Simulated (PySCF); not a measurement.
**Spin-Hamiltonian simulation**

Molecule: `C1=NC=C(F)N=N1`, C3H2FN3.

Cartesian coordinates in Å; atom numbers follow the order of the lines, from 1:
```xyz
9

F    -2.2021    1.1285    0.2575
C    -0.9775    0.6332    0.1248
C    -0.7761   -0.7462   -0.0177
N     0.4551   -1.1903   -0.1462
C     1.4151   -0.2661   -0.1276
N     1.2323    1.0298    0.0061
N     0.0204    1.4880    0.1332
H    -1.5874   -1.4607   -0.0254
H     2.4338   -0.6101   -0.2299
```

- geometry: GFN2-xTB
- B3LYP/pcJ-1 coupling constants
- PBE0/pcSseg-1 with gauge-including orbitals
- code: PySCF
- relativity neglected, no solvent, one computed conformer

Scale: $^{1}$H vs TMS (reference shieldings calculated alike).

Shifts (ppm): F1 -91.5, H8 8.61, H9 10.05.
Couplings (Hz): F1–H8: -10.3; F1–H9: 5.5; H8–H9: -0.7.

The 3-spin Hamiltonian (Zeeman plus full scalar coupling among like nuclei) was diagonalised exactly; lines are Lorentzian, 1.0 Hz wide, and the maxima above 3 % are listed with the tallest set to 100.

(1) Give the $^{1}$H peak list of this spin system at 80 MHz.

(2) And at 500 MHz?

Answers

(1) 
Hz from δ = 0 (height): 807.0 (99), 806.5 (100), 801.5 (100), 801.0 (100), 694.2 (99), 693.7 (99), 683.9 (99), 683.4 (99)

(2) 
```tsv
Hz	ppm	height
5028.0	10.056	100
5027.5	10.055	100
5022.5	10.045	100
5022.0	10.044	100
4310.4	8.621	99
4309.9	8.620	99
4300.1	8.600	99
4299.6	8.599	99
```

Wall time of the runs with 9 atoms in the input: PBE0/pcSseg-1 NMR shielding, 11 s; B3LYP/pcJ-1 indirect spin-spin coupling, 35 s. They ran on one thread of Arm Neoverse V2. Each time covers all that its run computed. The hosts were shared with other jobs.
